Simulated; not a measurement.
Results of a calculation; reference values are marked as such.
All-electron atom: B2+ in 1s1 2s2 (not the ground configuration). Code: a radial shooting solver on a logarithmic mesh with Libxc functionals. Model: non-relativistic Kohn-Sham, B86b exchange with PBE correlation, spin-polarised, spherical densities, point nucleus; open shells are filled with parallel spins first.

Unscreened Slater integrals over Kohn-Sham orbitals (hartree). They are taken over the spin-up orbitals.

F0(2s,2s): 0.62919
F0(2s,1s): 0.88050
G0(2s,1s): 0.075320
F0(1s,1s): 3.0860

Run time: the run behind this took 0.05 s on one thread (processor not recorded).
